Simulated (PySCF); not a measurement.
## Computed properties of H3Si, SMILES [SiH3+], charge +1

H3Si, SMILES [SiH3+], charge +1. The structure is a stationary point at PBE0-D3(BJ)/def2-TZVPD. The values are those of a single conformer. All values are computed for the isolated molecule unless a solvent is named; none is compared with measurement here.

**Structure.** The optimised structure has D3h symmetry. All 6 harmonic modes at PBE0-D3(BJ)/def2-TZVPD (PySCF) are real, so it is a minimum.

**Vibrations.** The strongest infrared lines (harmonic, unscaled, degenerate partners summed) lie at 933 cm⁻¹ (115 km/mol, H 95 %), 836 cm⁻¹ (64 km/mol, H 90 %, Si 10 %), 2347 cm⁻¹ (1 km/mol, H 95 %). The softest mode is at 836 cm⁻¹ and the zero-point energy is 13.8 kcal/mol.

**Electronic structure.** r2SCAN/def2-TZVPD (PySCF) places the frontier levels at -16.67 and -10.89 eV, a gap of 5.78 eV and a mean polarisability of 20.4 bohr³. PBE/def2-TZVPD (PySCF) at the same geometry gives -16.33 and -11.26 eV, so its gap is 0.71 eV narrower. An orbital gap is neither the optical nor the fundamental gap.

**Excitations.** TDA-CAM-B3LYP/def2-TZVPD (PySCF) has S1 at 5.62 eV (221 nm, f = 0.000, dark); the most intense of the 10 singlets computed lies at 12.27 eV (f = 1.66). Strengths of degenerate partners are summed. T1 (TDA) is at 4.91 eV, 0.71 eV under S1. TDA-PBE/def2-TZVPD (PySCF) puts S1 at 5.27 eV. No vertical singlet excitation falls in the visible range (under 3.1 eV).

**NMR.** GIAO shifts at KT2/pcSseg-2 (PySCF) (non-relativistic, atoms alike by connectivity averaged): ¹H at 8.7 ppm against TMS; ²⁹Si at 362.2 ppm against TMS.

**Solvation.** SMD-ωB97X/def2-SVP (PySCF) gives -66.4 kcal/mol in water, -65.8 kcal/mol in acetone, -59.8 kcal/mol in tetrahydrofuran (1 M in both phases, gas-phase geometry). Water and acetone are too close to rank. These are continuum values for the bare ion; real molecules of all three solvents would bind to its silicon through oxygen, which the model leaves out.
